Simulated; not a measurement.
```yaml
crystal:
  periodic: [false, false, false]
  atoms:
    - {symbol: Mn, position_ang: [0.530901, 0.083892, 0.111850]}
    - {symbol: Cl, position_ang: [0.296350, 0.054695, 2.401918]}
    - {symbol: Cl, position_ang: [0.409809, 0.159741, -2.193844]}
    - {symbol: Cl, position_ang: [2.751109, -0.081148, 0.177539]}
    - {symbol: O, position_ang: [-1.459317, 0.161822, 0.070156]}
    - {symbol: C, position_ang: [-2.280782, -0.710877, -0.755824]}
    - {symbol: C, position_ang: [-3.703860, -0.503253, -0.245883]}
    - {symbol: C, position_ang: [-3.665597, 0.944520, 0.266157]}
    - {symbol: C, position_ang: [-2.285005, 1.020607, 0.903959]}
    - {symbol: H, position_ang: [-1.890773, -1.740534, -0.642255]}
    - {symbol: H, position_ang: [-2.123200, -0.394368, -1.809153]}
    - {symbol: H, position_ang: [-4.459341, -0.670687, -1.038037]}
    - {symbol: H, position_ang: [-3.925812, -1.200145, 0.589356]}
    - {symbol: H, position_ang: [-3.743654, 1.658367, -0.580833]}
    - {symbol: H, position_ang: [-4.474111, 1.177952, 0.986056]}
    - {symbol: H, position_ang: [-1.816339, 2.021542, 0.913562]}
    - {symbol: H, position_ang: [-2.243246, 0.614075, 1.937559]}
    - {symbol: O, position_ang: [0.520417, 2.147525, 0.329218]}
    - {symbol: C, position_ang: [0.414437, 3.027883, -0.819501]}
    - {symbol: C, position_ang: [1.863314, 3.357445, -1.167478]}
    - {symbol: C, position_ang: [2.570774, 3.363302, 0.212960]}
    - {symbol: C, position_ang: [1.523073, 2.778742, 1.177963]}
    - {symbol: H, position_ang: [-0.153698, 3.930081, -0.493910]}
    - {symbol: H, position_ang: [-0.134788, 2.482266, -1.606819]}
    - {symbol: H, position_ang: [2.263280, 2.547112, -1.807872]}
    - {symbol: H, position_ang: [1.955280, 4.316521, -1.713693]}
    - {symbol: H, position_ang: [3.472374, 2.723513, 0.192943]}
    - {symbol: H, position_ang: [2.870055, 4.382433, 0.528553]}
    - {symbol: H, position_ang: [1.896270, 2.004508, 1.868561]}
    - {symbol: H, position_ang: [1.001959, 3.571287, 1.758642]}
    - {symbol: O, position_ang: [0.460559, -1.971936, -0.048934]}
    - {symbol: C, position_ang: [0.600691, -2.764345, 1.167265]}
    - {symbol: C, position_ang: [0.854914, -4.178505, 0.669198]}
    - {symbol: C, position_ang: [1.762424, -3.907458, -0.536367]}
    - {symbol: C, position_ang: [1.136191, -2.661876, -1.158390]}
    - {symbol: H, position_ang: [-0.318567, -2.618667, 1.764068]}
    - {symbol: H, position_ang: [1.454671, -2.364260, 1.753516]}
    - {symbol: H, position_ang: [1.324498, -4.814949, 1.444659]}
    - {symbol: H, position_ang: [-0.093269, -4.664161, 0.352838]}
    - {symbol: H, position_ang: [2.791645, -3.675807, -0.190758]}
    - {symbol: H, position_ang: [1.819443, -4.750050, -1.253042]}
    - {symbol: H, position_ang: [1.868132, -1.962531, -1.599994]}
    - {symbol: H, position_ang: [0.358777, -2.894243, -1.915889]}
basis:
  gaussian: {orbitals: def2-SVP, initial_orbitals: start.molden}
hamiltonian: {xc: pbe}
correlation: {method: rpa}
scf: {omitted_lower_state_checks: [starts]}
```

The file start.molden holds the orbitals of an earlier run on this structure, at another level or in another basis.

```sh
$ dft run in.yaml --threads 2 --pin off --events-out ev --progress --plain --max-ram 22528MiB --backend cuda --devices 0, --max-vram 18GiB
```

It prints (some lines left out):

```
Functional definition: PBE
4235 factors; integrals over basis functions are off by at most 1.4e-3 eV
mean field evaluation 1: about -87791.3969 eV, gradient 1.9e1 eV
mean field evaluation 2: about -87792.3457 eV, gradient 1.7e0 eV
mean field evaluation 4: about -87792.3490 eV, gradient 1.5e-1 eV
mean field evaluation 8: about -87792.3492 eV, gradient 1.1e-4 eV
mean field -87792.34923787 eV, -3226.3093267002 hartree, gradient 1.7e-6 eV, S^2 0.000000; 0 other end points of the search recorded, 0 dependent functions left out; unrestricted orbitals would lower it
mean field evaluation 16: about -87624.2441 eV, gradient 6.1e0 eV
mean field evaluation 32: about -87626.7714 eV, gradient 3.4e-2 eV
35 core orbitals not correlated: weight in the atoms' cores, before any rotation towards them, 1.000 or more for the frozen orbitals, at most 0.000 for the correlated occupied ones
reference -87617.27364148 eV, -3219.8754172033 hartree; 63, 63 occupied and 317, 317 virtual orbitals, 4235 factors
Error: the energy between an occupied orbital and the lowest state that it is excited into in its spin channel is -0.4131 eV and must be positive: a state without a gap has no random-phase energy
```

**Question.** Can the result of this run be used?

**Answer.** No. The run stopped with an error. The reference has no gap: an occupied orbital lies above an empty one, and the correlation energy can't be formed.

Cost: the run behind this (43 atoms in its input) lasted 16 s of wall time on one NVIDIA H100 GPU, with 2 threads of AMD EPYC 7R13. The host and GPU were shared with other jobs. The program was a development build.
